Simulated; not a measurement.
Spin states of [BClH]+, started from a rough xTB geometry. Each multiplicity (1, 3) was relaxed separately from this start (or a copy with other small noise):

```xyz
3

B     -0.1245    -0.0284     0.0139
Cl     1.4030     0.0849     0.0273
H     -1.2784    -0.0565    -0.0411
```

Charge 1. Energies are electronic, without zero-point terms. Only these multiplicities were tried. The multiplicity alone is fixed; the spatial state is the one that the search reached.

Problem. Give the order of the spin states from PBE0/def2-TZVP (unrestricted).

Solution. Singlet < triplet. The singlet lies lowest; the triplet follows 104.8 kcal/mol above it.

```json
[
 {"state": "singlet", "ΔE (kcal/mol)": "0.0", "<S²>": "0.00", "point group": "C∞v", "bonding": "same bonds, linear", "Hessian": "minimum"},
 {"state": "triplet", "ΔE (kcal/mol)": "104.8", "<S²>": "2.01", "point group": "Cs", "bonding": "same bonds, bent, 87°", "Hessian": "minimum"}
]
```

- singlet: distances B1–Cl2 1.590 Å, B1–H3 1.176 Å; angles at B1 180°.
- triplet: distances B1–Cl2 1.705 Å, B1–H3 1.297 Å; angles at B1 87°.
